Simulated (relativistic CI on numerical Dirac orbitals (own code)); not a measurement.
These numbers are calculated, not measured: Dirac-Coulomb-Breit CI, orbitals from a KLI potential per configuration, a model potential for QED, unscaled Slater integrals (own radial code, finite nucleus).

The strongest absorption lines from the ground level of an ion, among the configurations computed and to levels below about 593 eV (vacuum wavelength in Å, gf): 21.212 (0.048), 23.082 (0.65), 23.271 (0.058), 23.311 (0.22), 23.349 (4.7), 23.832 (1.2), 23.880 (2.3), 24.234 (0.03).

(1) Which ion is it?
A. Ts69+
B. Ts71+
C. Ts67+
D. Db57+

Results:

(1) A. Ts69+ has 48 electrons and the ground level 4s2 4p6 4d10 4f2 3H_4; the strongest line goes to 4s2 4p6 4d9 4f3 3I°_5. The pattern of lines fixes the number of electrons, and along that sequence the line energies rise steadily with the charge (about as its square where n changes within one kind of shell, about linearly where n is kept but much faster in heavy ions where fine structure, which grows about as Z⁴, sets the gap, and irregularly where shells cross), which fixes Z. Configurations outside the model, such as inner-shell arrays, can give stronger lines. At this charge energies of transitions that change n are usually good to better than 1 %, and those within a shell (Δn = 0) to a few per cent.

LS names give the leading component of a level, which can be under half, so a name can repeat, a term be missing and a line seem to break the LS rules.

The run behind this took 2.3 s on one thread (processor not recorded).
